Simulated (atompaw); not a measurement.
## PBE PAW (atompaw) dataset for fluorine, non-relativistic all-electron reference.

F, PAW, made with atompaw 4.2.0.5 (PBE, non-relativistic). Core [He], reference 2s2 2p5. Waves: 2s (bound): rc 0.70 bohr; 2s channel at -0.55 Ry: rc 0.95 bohr; 2p (bound): rc 0.95 bohr; 2p channel at 3.6 Ry: rc 0.95 bohr; 3d channel at 0.05 Ry: rc 0.95 bohr. Local part: bessel scheme, radius 0.75 bohr. Core correction: smooth core density matched at 0.70 bohr. Augmentation charge: besselshape compensation charge, radius 0.85 bohr; PAW radius 0.95 bohr; waves and projectors: custom rrkj gramschmidtortho.

All-electron outer shells of the reference configuration (PBE, non-relativistic, ld1.x):

```
shell  level (eV)  outermost node (bohr)  outermost maximum (bohr)
   2s      -29.82                   0.24                      0.76
   2p      -11.12                      –                      0.71
```

Does the generator finish with these settings?

Yes, a potential is produced.

Estimate the cutoffs (Ry, on a coarse ladder) from which the occupation-weighted sum of valence levels, in a spherical-Bessel basis at the reference potential, stays within 10 and 1 mRy of its value at 400 Ry.

80 Ry and 160 Ry.

Does the potential have ghost states?

No extra level below or beside the all-electron valence levels (s, p, d, f tested).

Is the overlap operator S = 1 + Σ q|β⟩⟨β| positive definite (Bessel basis up to 400 Ry)?

Yes: its lowest eigenvalue is 0.04 (s channel).

Cost: the atompaw run behind this took 0.39 s of wall time on one thread (processor not recorded).
